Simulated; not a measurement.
Reactions of C2H6OSn, SMILES `C=C[O][SnH3]`.

Program: an electronic-structure code. Geometries: PBE0-D4/def2-TZVP. ΔE: electronic, gas phase. CCSD(T)/CBS adds triple-zeta CCSD(T) − MP2 to the extrapolated MP2 energy (def2 sets, frozen cores). This one scheme is used for every species. DFT in def2-TZVPP. def2 core potentials past Kr. For Ga, Sn outer-core shells are correlated without core-valence functions, which leaves a few kJ/mol of doubt a bond. Scalar relativity is left out up to krypton. One conformer a species, not always the lowest.

```tsv
reaction	r2SCAN-D4 (kJ/mol)	CCSD(T)/CBS(def2) (kJ/mol)
`C=C[O][SnH3]` + `[CH3][AlH][SiH2][AlH2]` → `[CH3][AlH][SiH2][SnH3]` + `C=C[O][AlH2]`	-127	-131
`C=C[O][SnH3]` + `O=C[SiH2]Cl` → `Cl[SiH2][SnH3]` + `C=COC=O`	-47	-34
`C=C[O][SnH3]` + `C=CCOC=O` → `O=C[O][SnH3]` + `C=CCOC=C`	-28	-27
`C=C[O][SnH3]` + `O[Si](O)(O)O` → `C=CO[Si](O)(O)O` + `[OH][SnH3]`	22	21
`C=C[O][SnH3]` + `[NH2][GaH][SiH3]` → `C=[CH][Ga]([NH2])[SiH3]` + `[OH][SnH3]`	-33	-50
`C=C[O][SnH3]` + `CCOBO` → `OB[O][SnH3]` + `C=COCC`	-21	-22
`C=C[O][SnH3]` + `B[C](=C)[AlH2]` → `B[C](=C)[SnH3]` + `C=C[O][AlH2]`	-91	-93
`C=C[O][SnH3]` + `CC(C)CO` → `C[CH](C)[SnH3]` + `C=COCO`	71	73
```

Largest T1 diagnostic: 0.017, for `O=C[O][SnH3]`.

Wall-clock times of runs on species here: PBE0-D4/def2-TZVP vibrational analysis (13 runs), 21 s to 4.1 min each. They ran on 2 to 4 threads of various Arm Neoverse and Intel Xeon processors (where recorded). Some shared hosts; development build.
